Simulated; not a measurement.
Results of a calculation; reference values are marked as such.
Removal energies from the einsteinium ion Es8+, [Hg] 5f8 6p3, by Delta-SCF beside the eigenvalue of the level emptied. Code: a radial shooting solver on a logarithmic mesh with Libxc functionals. Model: non-relativistic Kohn-Sham, PBE, spin-polarised, spherical densities, point nucleus. Open shells are filled with parallel spins first.

[
 {"removed from": "6p", "final configuration": "[Hg] 5f8 6p2", "Delta-SCF (eV)": "130.04", "-eigenvalue (eV)": "122.68"},
 {"removed from": "5f", "final configuration": "[Hg] 5f7 6p3", "Delta-SCF (eV)": "133.08", "-eigenvalue (eV)": "122.72"},
 {"removed from": "6s", "final configuration": "[Xe] 4f14 5d10 5f8 6s1 6p3", "Delta-SCF (eV)": "143.78", "-eigenvalue (eV)": "136.34"},
 {"removed from": "5d", "final configuration": "[Xe] 4f14 5d9 5f8 6s2 6p3", "Delta-SCF (eV)": "262.26", "-eigenvalue (eV)": "250.40"}
]

Time and hardware: 5 timed runs behind this took 0.32 to 0.33 s of wall time each (median 0.33 s), on one thread (processor not recorded).
